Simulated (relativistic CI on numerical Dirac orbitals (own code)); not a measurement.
**What each ingredient does to the levels of Pu³⁷⁺**

Base calculation: Dirac-Coulomb-Breit CI, separate exchange-only KLI orbitals for each configuration, a model potential for QED, unscaled Slater integrals.

Configurations in the expansion (outside the closed core [Ar] 3d10): 4s²4p⁶4d¹⁰4f¹¹, 4s²4p⁶4d⁹4f¹², 4s²4p⁶4d¹⁰4f¹⁰5s, 4s²4p⁶4d⁸4f¹³, 4s²4p⁶4d¹⁰4f⁹5s², 4s²4p⁶4d¹⁰4f¹⁰5p, 4s²4p⁵4d¹⁰4f¹², 4s²4p⁶4d¹⁰4f⁹5s5p, 4s²4p⁶4d¹⁰4f¹⁰5d, 4s²4p⁶4d¹⁰4f⁹5p², 4s²4p⁶4d⁹4f¹¹5s, 4s²4p⁶4d⁹4f¹⁰5s², 4s4p⁶4d¹⁰4f¹², 4s²4p⁴4d¹⁰4f¹³, 4s²4p⁶4d¹⁰4f¹⁰6s, 4s²4p⁵4d⁹4f¹³, 4p⁶4d¹⁰4f¹³, 4s4p⁶4d⁹4f¹³, 4s4p⁶4d¹⁰4f¹¹5s, 4s4p⁵4d¹⁰4f¹³, 4p⁶4d¹⁰4f¹²5s. Levels of other configurations are missing.

Variants: (1) configuration mixing switched off; (2) one mean potential for all configurations. Shifts of the energy above 4s²4p⁶4d¹⁰4f¹¹ ⁴I°15/2, in cm⁻¹, for the lowest level and the first level of each name with at least 55 % of one term (blank where a level changes its place among those of its configuration and J or its character, or is not in the variant):

| Level | Base | Δ(1) | Δ(2) |
| --- | --- | --- | --- |
| 4s²4p⁶4d¹⁰4f¹¹ ⁴I°15/2 | 0 | 0 | 0 |
| 4s²4p⁶4d¹⁰4f¹¹ ²D°5/2 | 99396 | +5701 | +190 |
| 4s²4p⁶4d¹⁰4f¹¹ ⁴I°13/2 | 99525 | -83 | -274 |
| 4s²4p⁶4d¹⁰4f¹¹ ⁴F°7/2 | 145914 | +2930 | -152 |
| 4s²4p⁶4d¹⁰4f¹¹ ²K°15/2 | 155433 | +144 | -137 |
| 4s²4p⁶4d¹⁰4f¹¹ ⁴G°9/2 | 166776 | +2878 | -136 |
| 4s²4p⁶4d¹⁰4f¹¹ ²P°1/2 | 182769 | +6759 | -82 |
| 4s²4p⁶4d¹⁰4f¹¹ ²I°13/2 | 190119 | +1602 | -97 |
| 4s²4p⁶4d¹⁰4f¹¹ ⁴D°7/2 | 204418 | +4321 | -69 |
| 4s²4p⁶4d¹⁰4f¹¹ ²L°17/2 | 206213 | -785 | -58 |
| 4s²4p⁶4d¹⁰4f¹¹ ⁴I°11/2 | 220712 | +1318 | -461 |
| 4s²4p⁶4d¹⁰4f¹¹ ²G°7/2 | 260793 | +3151 | -286 |
| 4s²4p⁶4d¹⁰4f¹¹ ²K°13/2 | 279245 | +1204 | -365 |
| 4s²4p⁶4d¹⁰4f¹¹ ²L°15/2 | 304799 | -563 | -334 |

At this charge energies of transitions that change n are usually good to better than 1 %, and those within a shell (Δn = 0) to a few per cent. Terms inside the open d or f shell come out too wide with unscaled integrals, by 10 to 20 % near the neutral atom and by less at high charge.

Ionisation energy from one configuration of each of the two ions, the ground ones as tabulated or assumed: base 1632.92 eV. The NIST ASD value (theoretical) is 1580 ± 70 eV.

LS names give the leading component of a level, which can be under half, so a name can repeat, a term be missing and a line seem to break the LS rules.

Cost: 3 timed runs behind this took 20 to 21 s of wall time each, on one thread (processor not recorded).
